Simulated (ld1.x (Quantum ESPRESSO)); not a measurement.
Pseudopotential generation for polonium: ultrasoft, revPBE, fully relativistic.

```json
{
  "Element": "polonium (Po)",
  "Generator": "ld1.x (Quantum ESPRESSO) 7.5",
  "Type": "ultrasoft",
  "Functional": "revPBE",
  "Relativity": "fully relativistic",
  "Frozen core": "[Xe] 4f14 5d10",
  "Valence charge": "6",
  "Reference configuration": "6s2 6p3 (charge +1)",
  "Partial waves": "6s (bound): rcut 1.40, rcutus 1.85 bohr; 6s channel at 0.95 Ry: rcut 1.40, rcutus 1.85 bohr; 6p (bound): rcut 2.10, rcutus 2.45 bohr; 6p channel at 1.85 Ry: rcut 2.10, rcutus 2.45 bohr; 6d channel at 0.2 Ry: rcut 2.25, rcutus 2.80 bohr; 6d channel at 2.3 Ry: rcut 2.25, rcutus 2.80 bohr",
  "Local potential": "all-electron potential smoothed inside 1.50 bohr (lloc = -1)",
  "Core correction": "Bessel-smoothed model core inside 1.80 bohr",
  "Augmentation charge": "PSQ, inside the norm-conserving radii"
}
```

Open shells are filled in proportion to 2j + 1 (rel_dist='average').

All-electron outer shells of the reference configuration (revPBE, scalar-relativistic, ld1.x):

```json
{"shell": "6s", "level (eV)": "-24.91", "outermost node (bohr)": "0.96", "outermost maximum (bohr)": "1.77"}
{"shell": "6p", "level (eV)": "-12.90", "outermost node (bohr)": "1.10", "outermost maximum (bohr)": "2.24"}
```

Task: Does this generation succeed?

Result: No. ld1.x (Quantum ESPRESSO) 7.5 stopped with "chargeps: negative rho": the spherical valence density built from the smooth waves and the augmentation charge turned negative at some radius.

The run behind this lasted 0.21 s of wall time on one thread (processor not recorded).
